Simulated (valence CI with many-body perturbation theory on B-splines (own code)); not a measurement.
The numbers below are computed, except where a source is named.
# Run record, Ts⁴⁴⁺

The program does CI of the valence electrons with many-body perturbation theory for a frozen closed Dirac-Fock core.

Command, and the settings that its task file holds:

```sh
python run_cv.py task.json out
```

```
atom Ts  Z=117  mass_number=294  rms_radius_fm=6.1289
core [Xe] 4f14
valence 5s5
avg = 1
basis = S
breit = 1
cap = 10000
capref = 1200
cscale = 1
de = 0.0
dress = 0
eps = 2e-08
h = 0.27
hh = 1
l2 = 3
lcore = 6
maxit = 60
n2 = 5
natural = 1
nlev = 20
nno = [3, 3, 3, 3, 1]
nroot = 26
nsp = [3, 3, 2, 2, 0]
pt2 = 1
qed = 1
rpa = 1
s1 = 1
s2 = 1
s3 = 1
screen = 1
tol = 2e-05
whole = 1
```

(1) What became of the run, and why?

Results:

(1) It gave no result: a shell was given more electrons than it holds. The program said: "a valence shell holds more than 4l+2 electrons".
